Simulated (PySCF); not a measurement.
# Relativistic terms along the 12-electron series

Hartree-Fock calculated with PySCF 2.14 for the closed shells 1s1/2, 2s1/2, 2p1/2, 2p3/2, 3s1/2, each ion in its own even-tempered s, p basis with a Gaussian nucleus. DC is four-component Dirac-Coulomb; Gaunt and Breit enter at first order (for levels, after relaxing the spinors in their mean field); X2C-1e keeps the bare 1/r₁₂; QED is absent.

```json
{"ion": "S⁴⁺", "E(DC) (hartree)": "-394.490", "DC − non-relativistic (hartree)": "-1.121", "X2C-1e − DC (hartree)": "0.03393", "Gaunt (hartree)": "0.09363", "Breit (hartree)": "0.08694"}
{"ion": "Ti¹⁰⁺", "E(DC) (hartree)": "-815.465", "DC − non-relativistic (hartree)": "-4.420", "X2C-1e − DC (hartree)": "0.09576", "Gaunt (hartree)": "0.2781", "Breit (hartree)": "0.2560"}
{"ion": "Cu¹⁷⁺", "E(DC) (hartree)": "-1504.958", "DC − non-relativistic (hartree)": "-14.36", "X2C-1e − DC (hartree)": "0.2318", "Gaunt (hartree)": "0.6969", "Breit (hartree)": "0.6384"}
{"ion": "Kr²⁴⁺", "E(DC) (hartree)": "-2413.045", "DC − non-relativistic (hartree)": "-35.96", "X2C-1e − DC (hartree)": "0.4597", "Gaunt (hartree)": "1.414", "Breit (hartree)": "1.292"}
{"ion": "Ag³⁵⁺", "E(DC) (hartree)": "-4299.707", "DC − non-relativistic (hartree)": "-111.5", "X2C-1e − DC (hartree)": "1.066", "Gaunt (hartree)": "3.356", "Breit (hartree)": "3.061"}
{"ion": "Cs⁴³⁺", "E(DC) (hartree)": "-6044.482", "DC − non-relativistic (hartree)": "-218.3", "X2C-1e − DC (hartree)": "1.757", "Gaunt (hartree)": "5.583", "Breit (hartree)": "5.089"}
{"ion": "Pm⁴⁹⁺", "E(DC) (hartree)": "-7572.988", "DC − non-relativistic (hartree)": "-341.0", "X2C-1e − DC (hartree)": "2.450", "Gaunt (hartree)": "7.816", "Breit (hartree)": "7.124"}
{"ion": "Er⁵⁶⁺", "E(DC) (hartree)": "-9611.248", "DC − non-relativistic (hartree)": "-547.0", "X2C-1e − DC (hartree)": "3.496", "Gaunt (hartree)": "11.15", "Breit (hartree)": "10.17"}
{"ion": "At⁷³⁺", "E(DC) (hartree)": "-15857.769", "DC − non-relativistic (hartree)": "-1483", "X2C-1e − DC (hartree)": "7.541", "Gaunt (hartree)": "23.46", "Breit (hartree)": "21.44"}
{"ion": "Es⁸⁷⁺", "E(DC) (hartree)": "-22703.159", "DC − non-relativistic (hartree)": "-3039", "X2C-1e − DC (hartree)": "13.56", "Gaunt (hartree)": "39.95", "Breit (hartree)": "36.61"}
```

Task: With what power of Z does each term grow between Z = 22 and Z = 99?

Result: DC − non-relativistic: 4.34; X2C-1e − DC: 3.29; Gaunt: 3.30; Breit: 3.30. One-electron relativistic terms scale as Z⁴α² at low Z and faster as Zα grows; two-electron ones (picture change, Gaunt, Breit) as Z³α².

Cost: 10 timed runs behind this took 94 s to 4 min of wall time each (median 2.6 min), on one thread of various AMD EPYC, Arm Neoverse and Intel Xeon processors. The hosts were shared, so the times are rough.
